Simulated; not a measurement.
Results of a calculation; reference values are marked as such.
Gd3+, configuration [Kr] 4d10 4f7 5s1 5p6 5f1 (not the ground configuration).

Code: a radial shooting solver on a logarithmic mesh with Libxc functionals. Model: Dirac Kohn-Sham, exchange-only B88, spin-unpolarised, spherical densities, point nucleus; open shells are shared between the two j in proportion to 2j + 1.

Energy parts (eV):
| part | energy |
|---|---|
| total | -306775.04 |
| kinetic | 334674.07 |
| electron-nucleus | -751757.18 |
| Hartree | 117009.05 |
| exchange | -6700.97 |

Orbitals (lengths in bohr, moments of r in powers of bohr):
orbital,occ.,eigenvalue (eV),<r^2>,small-component weight
1s1/2,2,-50092.24,0.0006547,5.69e-02
2s1/2,2,-8294.689,0.01021,1.26e-02
2p1/2,2,-7877.858,0.007415,1.26e-02
2p3/2,4,-7181.674,0.008650,1.17e-02
3s1/2,2,-1864.177,0.06815,3.98e-03
3p1/2,2,-1683.616,0.06348,3.92e-03
3p3/2,4,-1540.808,0.07055,3.66e-03
3d3/2,4,-1229.106,0.05632,3.54e-03
3d5/2,6,-1197.987,0.05830,3.47e-03
4s1/2,2,-401.7296,0.3452,1.26e-03
4p1/2,2,-331.4614,0.3632,1.19e-03
4p3/2,4,-299.6714,0.4019,1.10e-03
4d3/2,4,-183.9222,0.4604,9.32e-04
4d5/2,6,-178.1745,0.4756,9.08e-04
4f5/2,3,-41.7767,0.8694,5.52e-04
4f7/2,4,-40.9975,0.8902,5.42e-04
5s1/2,1,-81.4056,1.912,2.84e-04
5p1/2,2,-61.3519,2.335,2.34e-04
5p3/2,4,-56.5449,2.597,2.12e-04
5d3/2,0,-29.4990,4.650,1.21e-04
5d5/2,0,-28.9721,4.799,1.17e-04
5f5/2,0.428571,-11.2577,20.68,3.02e-05
5f7/2,0.571429,-11.2326,20.82,3.02e-05
6s1/2,0,-25.3427,10.06,6.55e-05
6p1/2,0,-20.2544,13.20,5.15e-05
6p3/2,0,-19.3743,14.33,4.81e-05
6f5/2,0,-6.5770,72.75,1.67e-05
6f7/2,0,-6.5634,73.11,1.67e-05

The highest occupied level is 5f7/2 at -11.233 eV. The configuration is held as typed, so some empty levels lie below it. The density falls to 0.001 e/bohr^3 at r = 4.47 bohr.

The run behind this needed 0.23 s on one thread (processor not recorded).
